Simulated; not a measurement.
Values are calculated unless marked as measured or tabulated.
The bismuth ion Bi+, configuration [Hg] 6p2.

Level of theory: Dirac Kohn-Sham, PBEsol, spin-unpolarised, spherical densities, finite nucleus; open shells fill j = l - 1/2 first; Fermi nuclear charge, rms radius 5.5211 fm (a radial shooting solver on a logarithmic mesh with Libxc functionals).

Energy parts (eV):
total: -586921.23
kinetic: 685467.59
electron-nucleus: -1486900.25
Hartree: 225193.47
exchange-correlation: -10682.05

Orbitals (lengths in bohr, moments of r in powers of bohr; <r^-3> diverges for s and p1/2):
| orbital | occ. | eigenvalue (eV) | <r^-3> |
|---|---|---|---|
| 1s1/2 | 2 | -90427.65 | - |
| 2s1/2 | 2 | -16240.40 | - |
| 2p1/2 | 2 | -15612.89 | - |
| 2p3/2 | 4 | -13294.74 | 24410 |
| 3s1/2 | 2 | -3924.928 | - |
| 3p1/2 | 2 | -3639.391 | - |
| 3p3/2 | 4 | -3120.421 | 5791 |
| 3d3/2 | 4 | -2649.152 | 1018 |
| 3d5/2 | 6 | -2539.073 | 826.7 |
| 4s1/2 | 2 | -905.7912 | - |
| 4p1/2 | 2 | -781.3206 | - |
| 4p3/2 | 4 | -653.3291 | 1435 |
| 4d3/2 | 4 | -450.0491 | 229.9 |
| 4d5/2 | 6 | -426.1539 | 182.1 |
| 4f5/2 | 6 | -162.2558 | 40.65 |
| 4f7/2 | 8 | -156.7643 | 38.47 |
| 5s1/2 | 2 | -164.2320 | - |
| 5p1/2 | 2 | -120.9752 | - |
| 5p3/2 | 4 | -96.2474 | 273.2 |
| 5d3/2 | 4 | -35.8862 | 29.70 |
| 5d5/2 | 6 | -32.8820 | 22.87 |
| 6s1/2 | 2 | -21.3914 | - |
| 6p1/2 | 2 | -12.5972 | - |
| 6p3/2 | 0 | -10.3314 | 24.11 |

The highest occupied level is 6p1/2 at -12.597 eV. The density falls to 0.001 e/bohr^3 at r = 4.20 bohr. The electron density at the nucleus is 2.965e+06 e/bohr^3.

The run behind this needed 0.17 s (wall time) on one thread (processor not recorded).
